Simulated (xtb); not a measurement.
The aim was a calculation of F$_{5}$W (SMILES [F][W]([F])([F])([F])[F]), doublet, geometry from GFN2-xTB (such geometries of metal compounds can be far from the true shape) (the multiplicity is a formal guess) with GFN2-xTB with ALPB(water) run with xtb.

Input for xtb:
```
$ xtb mol.xyz --gfn 2 --chrg 0 --uhf 1 --alpb water --json

# file mol.xyz
6

W    -0.03015022   -0.02981885    0.01237638
F     0.90857097   -0.74373532    1.42824375
F    -1.31134382    0.35444955   -1.25364538
F     0.81683798    1.56556843    0.60506009
F     1.13261752    0.28813043   -1.45668027
Ff    -1.29878090   -1.21923586    0.57526044
```

Output, abridged:

```
########################################################################
[ERROR] Program stopped due to fatal error
-2- reading geometry input 'mol.xyz' failed
-1- Error: Cannot map symbol to atomic number
 --> mol.xyz:8:1-2
  |
8 | Ff    -1.29878090   -1.21923586    0.57526044
  | ^^ unknown element
  |
########################################################################
```

Problem. What went wrong, and how is it mended?

Solution. The element symbol of atom 6 was typed as Ff. The program stops before any SCF cycle: `-1- Error: Cannot map symbol to atomic number`. Mend: type F.
```diff
-Ff    -1.29878090   -1.21923586    0.57526044
+F     -1.29878090    -1.21923586     0.57526044
```
The mended run converges to -26.39189 Eh.
